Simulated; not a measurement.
A set of 12 reactions (isomerisation), with CCSD(T)/CBS values in kJ/mol:

| reaction | ΔE |
| --- | --- |
| `C1=CCCC=C1` → `C1=C[C@H]2C[C@H]2C1` | 49.1 |
| `[CH3][SnH2][CH2][AlH2]` → `[CH3][Al]([CH3])[SnH3]` | -61.4 |
| `CCCC(C)(C)C` → `CCCCCCC` | 13.6 |
| `CB(N)[SiH3]` → `BCN[SiH3]` | 169.6 |
| `BN(C)C=C` → `CC1(C)BN1` | 64.3 |
| `C[B](F)[GeH3]` → `[BH2][GeH]([CH3])[F]` | 105.3 |
| `O[SiH]C[SiH2]O`• → `CO[Si](O)[SiH3]`• | 101.8 |
| `CCC1=CS1` → `C#CCCS` | -53.1 |
| `N[SiH2]C[SiH](N)F` → `C[Si@H](N)[Si@@H](N)F` | 37.7 |
| `CN[SiH2]NC` → `CNC(N)[SiH3]` | 175.3 |
| `N[SiH2]CCF` → `C[SiH2]C(N)F` | 67.1 |
| `BOC(=C)[SiH3]` → `B[SiH2]/C=C/O` | 153.2 |

Program: an electronic-structure code. Geometries: PBE0-D4/def2-TZVP. ΔE: electronic, gas phase. CCSD(T)/CBS is the MP2 limit (def2-TZVPP, def2-QZVPP) plus CCSD(T) − MP2 in def2-TZVPP, frozen cores. DFT in def2-TZVPP. B3LYP here is the variant with VWN-RPA as its local correlation; programs differ in this. No spin–orbit coupling; open shells (•) take unrestricted orbitals. Elements past krypton have def2 core potentials. For Ge, Sn outer-core shells are correlated without core-valence functions, which leaves a few kJ/mol of doubt a bond. Scalar relativity is left out up to krypton. One conformer a species, not always the lowest.

Problem. Give the mean, mean absolute and largest difference (level minus CCSD(T)/CBS, kJ/mol) for: PBE-D4, r2SCAN-D4, PBE0-D4, B3LYP-D4, ωB97M-V, PBE, r2SCAN, PBE0, MP2/def2-TZVPP, SCS-MP2/def2-TZVPP, CCSD(T)/def2-TZVPP, MP2/def2-QZVPP, SCS-MP2/def2-QZVPP, MP2/CBS(def2). (Best estimate.)

Solution. The program gave:
```
             level  mean  mean absolute  largest
            PBE-D4  -8.1           16.8    -40.2
         r2SCAN-D4  -3.9            9.2    -27.5
           PBE0-D4  -6.5           13.0    -31.2
          B3LYP-D4  -0.6            7.1    -13.6
           ωB97M-V  -2.1            4.7     -8.7
               PBE  -9.2           17.9    -40.1
            r2SCAN  -4.1            9.5    -27.6
              PBE0  -7.4           14.0    -31.3
    MP2/def2-TZVPP   0.3            6.1     14.1
SCS-MP2/def2-TZVPP   0.6            5.0      8.4
CCSD(T)/def2-TZVPP  -0.2            1.8      3.6
    MP2/def2-QZVPP   0.5            6.9     14.6
SCS-MP2/def2-QZVPP   0.7            5.2     -9.9
     MP2/CBS(def2)   0.5            7.2     15.8
```

The largest T1 diagnostic in the set is 0.015, for `CO[Si](O)[SiH3]`• (customary mark 0.045).

CCSD(T)/CBS is a level of theory with its own doubt, and the functionals carry their triple-zeta basis error, so these figures describe this set and don't rank the functionals.

Wall times of runs on species here (10 to 23 atoms): PBE-D4/def2-TZVPP single point (24 runs), 1.1 to 6.5 s each on 2 to 4 threads, plus one NVIDIA H100 GPU for 6 of the runs; B3LYP-D4/def2-TZVPP single point (24 runs), 1.8 to 11 s each on 2 to 4 threads, plus one NVIDIA H100 GPU for 6 of the runs; MP2/def2-QZVPP single point (24 runs), 4.1 to 73 s each on 2 to 4 threads, plus one NVIDIA H100 GPU for 6 of the runs; PBE0-D4/def2-TZVP vibrational analysis (7 runs), 53 s to 8 min each on 2 to 4 threads. They ran on various AMD EPYC, Arm Neoverse and Intel Xeon processors (where recorded). Some hosts and some GPUs were shared with other jobs. The program was a development build.
